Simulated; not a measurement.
A set of 12 reactions (ligand exchange), with CCSD(T)/CBS values in kJ/mol:

```csv
reaction,ΔE
`[CH3][Al]([CH3])[Cl]` + HBr → `[CH3][Al]([Cl])[Br]` + CH₄,-170.4
`[NH2][Sc]([OH])[Cl]` + HCl → `[NH2][Sc]([Cl])[Cl]` + H₂O,-43.6
`[F][Al]([F])[O][SiH3]` + HI → `[F][Al]([F])[I]` + `O[SiH3]`,9.7
`C[CH2][AlH][O][SiH3]` + `C=N` → `C=[N][AlH][CH2]C` + `O[SiH3]`,90.6
`C=N[SiH2]Br` + H₂Se → `[SeH][SiH2]Br` + `C=N`,-25.2
`BSC(O)OC` + `Cl[SiH2][SeH]` → `B[Se][SiH2]Cl` + `COC(O)S`,17.1
`B[Si](B)(C)[SiH3]` + `NCCN` → `BNCCN` + `B[SiH](C)[SiH3]`,-142.9
`[NH2][Al]([OH])[OH]` + H₂S → `[OH][Al]([OH])[SH]` + NH₃,-23.7
`NC[SiH2]O` + `[NH2][AlH2]` → `NC[SiH2][NH][AlH2]` + H₂O,36.8
`C=C(F)[SiH2][AlH2]` + `C[SiH](N)Cl` → `C[SiH](Cl)[NH][AlH2]` + `C=C(F)[SiH3]`,-105.0
`[CH3][Hf]([F])([F])[F]` + HCl → `[F][Hf]([F])([F])[Cl]` + CH₄,-198.2
`[F][GeH2][SiH3]` + NH₃ → `[NH2][GeH2][F]` + SiH₄,-11.9
```

Computed with an electronic-structure code on PBE0-D4/def2-TZVP structures; ΔE is electronic, products minus reactants. CCSD(T)/CBS adds triple-zeta CCSD(T) − MP2 to the extrapolated MP2 energy (def2 sets, frozen cores). This one scheme is used for every species. Functionals use def2-TZVPP. B3LYP here is the variant with VWN-RPA as its local correlation; programs differ in this. Elements past krypton have def2 core potentials. For Br, Ge, Hf, I, Sc, Se outer-core shells are correlated without core-valence functions, which leaves a few kJ/mol of doubt a bond. Scalar relativity is left out up to krypton. One conformer a species, not always the lowest. Close contacts that the SMILES don't draw, and that count in the energies: H···B 1.31 Å in `B[Si](B)(C)[SiH3]`.

(1) Give the mean, mean absolute and largest difference (level minus CCSD(T)/CBS, kJ/mol) for: r2SCAN-D4, PBE0-D4, ωB97X-V, B2PLYP, PBE, r2SCAN, B3LYP, MP2/def2-TZVPP, CCSD/def2-TZVPP, CCSD(T)/def2-TZVPP, HF/def2-QZVPP, SCS-MP2/def2-QZVPP, MP2/CBS(def2), CCSD/CBS(def2). (Estimate.)

The largest T1 diagnostic in the set is 0.016, for `[CH3][Hf]([F])([F])[F]` (customary mark 0.02).

CCSD(T)/CBS is a level of theory with its own doubt, and the functionals carry their triple-zeta basis error, so these figures describe this set and don't rank the functionals.

## Answers

(1) Computed: 
```tsv
level	mean	mean absolute	largest
r2SCAN-D4	2.8	6.2	28.6
PBE0-D4	3.2	7.9	30.2
ωB97X-V	0.6	3.7	-11.1
B2PLYP	-0.5	5.5	-16.9
PBE	6.0	11.8	45.2
r2SCAN	2.7	6.3	27.8
B3LYP	0.5	6.8	-24.8
MP2/def2-TZVPP	-0.9	4.1	10.9
CCSD/def2-TZVPP	-0.4	5.3	-25.9
CCSD(T)/def2-TZVPP	0.9	2.8	7.7
HF/def2-QZVPP	-12.7	20.9	-132.7
SCS-MP2/def2-QZVPP	-2.6	5.3	-17.0
MP2/CBS(def2)	-1.8	4.6	16.6
CCSD/CBS(def2)	-1.3	2.7	-20.2
```

Wall times of runs on species here (2 to 15 atoms): PBE0-D4/def2-TZVPP single point (42 runs), 0.2 to 6.5 s each on 2 to 4 threads, plus one NVIDIA H100 GPU for one of the runs; wB97X-V/def2-TZVPP single point (42 runs), 0.45 to 15 s each on 2 to 4 threads, plus one NVIDIA H100 GPU for one of the runs; PBE0-D4/def2-TZVP relaxation (42 runs), 0.6 s to 3.1 min each on 2 to 4 threads, plus one NVIDIA H100 GPU for 2 of the runs; PBE0-D4/def2-TZVP vibrational analysis (34 runs), 0.8 s to 3.4 min each on 2 to 4 threads, plus one NVIDIA H100 GPU for one of the runs. They ran on various AMD EPYC, Arm Neoverse and Intel Xeon processors (where recorded). Some hosts and some GPUs were shared, so the times are rough. The program was a development build.
